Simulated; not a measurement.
Harmonic frequencies (cm⁻¹) at PBE0-D4/def2-TZVPD from the program: 130, 130, 151, 310, 310, 355, 393, 393, 725, 814, 814, 909, 909, 936, 1140, 3916, 3916, 3916.

Each molecule was computed in one conformer, which needn't be the lowest.

(1) Which molecule is it?
A. `O=S(=O)([O-])O`
B. `[CH3][Al+][CH3]`
C. `C=C[CH2+]`
D. `[O-][Si](O)(O)O`

## Answers

(1) D.

Wall-clock times of runs on species here: PBE0-D4/def2-TZVPD vibrational analysis (2 runs), 61 s to 3.2 min each. They ran on 2 threads (processor not recorded), plus one NVIDIA H100 GPU for one of the runs. Some shared GPUs; development build.
